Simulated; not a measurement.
A nudged elastic band was laid between two geometries of CH$_{2}$SeSi (5 atoms, charge 0, multiplicity 1).

Method: UKS PBE-D4/def2-SVP.

| Property | Result |
| --- | --- |
| movable images | 7 |
| climbing image | yes |
| spring | 5.0 eV/Å² |
| optimiser | quadratic models (default) |
| start path | through a guess of the saddle point |
| force threshold | 0.03 eV/Å |
| iteration limit | 30 |
| end points | relaxed |

Initial state:

```xyz
5
Properties=species:S:1:pos:R:3
C -0.333 -0.583 0.051
Si 0.253 0.816 -1.017
Se 1.377 -0.926 0.538
H -1.199 -1.188 0.379
H -0.098 1.882 0.048
```

Final state:

```xyz
5
Properties=species:S:1:pos:R:3
C 0.404 -0.522 1.472
Si -0.356 0.233 -0.139
Se 1.588 -0.930 0.055
H -1.439 -0.463 -0.904
H -0.196 1.682 -0.483
```

(1) Which bonds break or form, and what moves?

(2) What energy profile does the band end with?

(3) What is the geometry of the highest image?

(4) What are the harmonic wavenumbers there?

The band took 12 iterations and about 15 core-minutes.

## Answers

(1) Bonds broken: C1–H4. Bonds formed: Si2–H4.

(2) The forces met the threshold. The highest image is number 6 of 0 to 8, 2.82 eV above the first end and 1.69 eV above the last; the last end lies 1.13 eV above the first. A vibrational analysis at the climbing image gives one clearly imaginary mode, 1053i cm⁻¹: a first-order saddle point. The orbitals were unrestricted but ended closed-shell.

```
image  path coordinate (Å)  energy (eV)  C1–H4 (Å)  Si2–H4 (Å)
    0                 0.00         0.00       1.11        2.84
    1                 0.48         0.23       1.11        2.79
    2                 0.96         0.80       1.10        2.72
    3                 1.44         1.05       1.10        2.64
    4                 1.92         1.34       1.11        2.31
    5                 2.40         1.86       1.21        1.92
    6                 2.88         2.82       1.69        1.62
    7                 3.48         1.68       2.39        1.48
    8                 4.08         1.13       3.01        1.50
```

(3) 
```xyz
5
Properties=species:S:1:pos:R:3
C -0.231 -0.898 1.026
Si -0.011 0.521 -0.081
Se 1.678 -0.923 -0.008
H -1.137 -0.610 -0.376
H -0.299 1.910 -0.561
```

(4) 1053i, 355, 409, 434, 620, 792, 870, 1651, 2183 cm⁻¹.

The run took 9.9 min on 2 threads of AMD EPYC (Zen 3) (shared host), peak memory 0.17 GiB.
